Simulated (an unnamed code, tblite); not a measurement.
Forces on AlMe3 (C3H9Al) at its PBE-D4/def2-SVP geometry. Total charge 0; singlet.

The xTB rows come from tblite.

GFN1-xTB (tblite), largest force 0.64 eV/Å:

```xyz
13
positions Å, forces eV/Å
Al    0.009   -0.002   -0.001    0.004   -0.003    0.000
C    -0.079   -1.224    1.546   -0.020   -0.316    0.553
H    -0.307   -2.275    1.275    0.093    0.355    0.197
H    -0.857   -0.889    2.268    0.254   -0.191   -0.254
H     0.877   -1.221    2.115   -0.346   -0.087   -0.202
C     0.472    1.898    0.267    0.122    0.625   -0.005
H    -0.369    2.555   -0.048    0.310   -0.195    0.176
H     1.336    2.193   -0.368   -0.274   -0.065    0.296
H     0.721    2.157    1.316   -0.068    0.001   -0.411
C    -0.384   -0.676   -1.814   -0.152   -0.300   -0.541
H    -0.276    0.088   -2.611   -0.062   -0.348    0.221
H    -1.422   -1.073   -1.869    0.362    0.180   -0.047
H     0.278   -1.531   -2.074   -0.223    0.342    0.017
```

GFN2-xTB (tblite), largest force 0.60 eV/Å:

```
Al 0.014 -0.005 -0.001
C -0.014 -0.251 0.548
H 0.102 0.424 0.195
H 0.343 -0.248 -0.273
H -0.443 -0.098 -0.206
C 0.099 0.592 -0.056
H 0.415 -0.205 0.197
H -0.357 -0.043 0.343
H -0.090 -0.032 -0.468
C -0.156 -0.327 -0.482
H -0.066 -0.380 0.282
H 0.461 0.183 -0.086
H -0.309 0.391 0.007
```

r2SCAN-D4/def2-TZVP (unnamed code), largest force 0.52 eV/Å:

```
Al -0.001 -0.001 0.001
C -0.010 -0.157 0.242
H 0.108 0.493 0.140
H 0.354 -0.165 -0.320
H -0.440 -0.015 -0.253
C 0.060 0.282 0.013
H 0.388 -0.285 0.150
H -0.391 -0.121 0.298
H -0.116 -0.111 -0.498
C -0.064 -0.124 -0.252
H -0.054 -0.368 0.369
H 0.472 0.180 0.009
H -0.305 0.392 0.103
```

Wall time with 13 atoms in the input: r2SCAN-D4/def2-TZVP single point in the unnamed code, 3.6 s on 4 threads, on Arm Neoverse V1. The hosts were shared, so the times are rough. The unnamed code was a development build.
